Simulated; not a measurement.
Reactions of CH5NSSn (`N=C[S][SnH3]`).

Gas-phase electronic energies from the program, PBE0-D4/def2-TZVP geometries. CBS: MP2 limit from def2 TZ/QZ plus the TZ coupled-cluster correction, frozen cores. This one scheme is used for every species, atoms too. Functionals use def2-TZVPP. B3LYP here is the variant with VWN-RPA as its local correlation; programs differ in this. Open shells (•) are unrestricted, without spin–orbit coupling. Spin–orbit coupling would lower the free atoms: a little for C, S; strongly for Sn. def2 core potentials past Kr. For Se, Sn outer-core shells are correlated without core-valence functions, so the limit isn't a true one: a few kJ/mol of doubt a bond, and 10 to 20 or more in all where bonds break to atoms. Scalar relativity is left out up to krypton. Each species was taken in one conformer, which may not be the lowest.

```json
{"reaction": "`N=C[S][SnH3]` + `C=C[O][AlH2]` → `C=C[O][AlH][SnH3]` + `N=CS`", "r2SCAN-D4 (kcal/mol)": "2.6", "B3LYP-D4 (kcal/mol)": "3.0", "HF/CBS(def2) (kcal/mol)": "3.4", "MP2/CBS(def2) (kcal/mol)": "4.0"}
{"reaction": "`N=C[S][SnH3]` + `C#CCO` → `C#[C][SnH3]` + `N=CSCO`", "r2SCAN-D4 (kcal/mol)": "11.6", "B3LYP-D4 (kcal/mol)": "12.2", "HF/CBS(def2) (kcal/mol)": "12.4", "MP2/CBS(def2) (kcal/mol)": "10.9"}
{"reaction": "`N=C[S][SnH3]` + `OCS` → `N=CSCO` + `[SH][SnH3]`", "r2SCAN-D4 (kcal/mol)": "-7.0", "B3LYP-D4 (kcal/mol)": "-6.2", "HF/CBS(def2) (kcal/mol)": "-5.6", "MP2/CBS(def2) (kcal/mol)": "-6.0"}
{"reaction": "`N=C[S][SnH3]` + `C[C]1=[CH][AlH]1` → `[SnH3][C]1=[CH][AlH]1` + `CSC=N`", "r2SCAN-D4 (kcal/mol)": "17.4", "B3LYP-D4 (kcal/mol)": "17.2", "HF/CBS(def2) (kcal/mol)": "17.5", "MP2/CBS(def2) (kcal/mol)": "15.9"}
{"reaction": "`N=C[S][SnH3]` → `N=[C](S)[SnH3]`", "r2SCAN-D4 (kcal/mol)": "19.9", "B3LYP-D4 (kcal/mol)": "19.3", "HF/CBS(def2) (kcal/mol)": "21.4", "MP2/CBS(def2) (kcal/mol)": "19.4"}
{"reaction": "`N=C[S][SnH3]` + `CC(O)F` → `CC(F)OC=N` + `[SH][SnH3]`", "r2SCAN-D4 (kcal/mol)": "-2.3", "B3LYP-D4 (kcal/mol)": "-2.5", "HF/CBS(def2) (kcal/mol)": "-7.8", "MP2/CBS(def2) (kcal/mol)": "-0.9"}
{"reaction": "`N=C[S][SnH3]` → C• + 5 H• + N• + S• + Sn•", "r2SCAN-D4 (kcal/mol)": "666.0", "B3LYP-D4 (kcal/mol)": "666.2", "HF/CBS(def2) (kcal/mol)": "441.5", "MP2/CBS(def2) (kcal/mol)": "669.4"}
{"reaction": "`N=C[S][SnH3]` + `CSCF` → `FC[S][SnH3]` + `CSC=N`", "r2SCAN-D4 (kcal/mol)": "-2.0", "B3LYP-D4 (kcal/mol)": "-2.0", "HF/CBS(def2) (kcal/mol)": "-2.2", "MP2/CBS(def2) (kcal/mol)": "-2.4"}
{"reaction": "`N=C[S][SnH3]` → `[NH2][SnH]1[CH2][S]1`", "r2SCAN-D4 (kcal/mol)": "-3.4", "B3LYP-D4 (kcal/mol)": "-0.8", "HF/CBS(def2) (kcal/mol)": "1.8", "MP2/CBS(def2) (kcal/mol)": "-12.8"}
{"reaction": "`N=C[S][SnH3]` + `C[SeH]` → `C[Se][SnH3]` + `N=CS`", "r2SCAN-D4 (kcal/mol)": "-3.7", "B3LYP-D4 (kcal/mol)": "-4.2", "HF/CBS(def2) (kcal/mol)": "-5.5", "MP2/CBS(def2) (kcal/mol)": "-4.9"}
```

(1) Give the CCSD(T)/CBS values in the same order. (Best estimate.)

Largest T1 diagnostic: 0.015, for `N=[C](S)[SnH3]`.

## Answers

(1) Computed: 2.7, 10.5, -5.9, 16.2, 19.0, -2.1, 667.5, -2.0, -8.4, -4.5 kcal/mol.

Wall times of runs on species here (6 to 12 atoms): PBE0-D4/def2-TZVPP single point (20 runs), 1 to 10 s each on 2 to 4 threads, plus one NVIDIA H100 GPU for one of the runs; B3LYP-D4/def2-TZVPP single point (20 runs), 1.4 to 9.6 s each on 2 to 4 threads, plus one NVIDIA H100 GPU for one of the runs; r2SCAN-D4/def2-TZVPP single point (20 runs), 1.6 to 15 s each on 2 to 4 threads, plus one NVIDIA H100 GPU for one of the runs; PBE0-D4/def2-TZVP relaxation (20 runs), 5.5 to 64 s each on 2 to 4 threads, plus one NVIDIA H100 GPU for 2 of the runs; CCSD(T)/def2-TZVPP single point (20 runs), 6 s to 5.1 min each on 2 to 4 threads, plus one NVIDIA H100 GPU for 3 of the runs; PBE0-D4/def2-TZVP vibrational analysis (13 runs), 25 s to 3.9 min each on 2 to 4 threads. They ran on various AMD EPYC, Arm Neoverse and Intel Xeon processors (where recorded). Some hosts and some GPUs were shared, and the program was a development build.
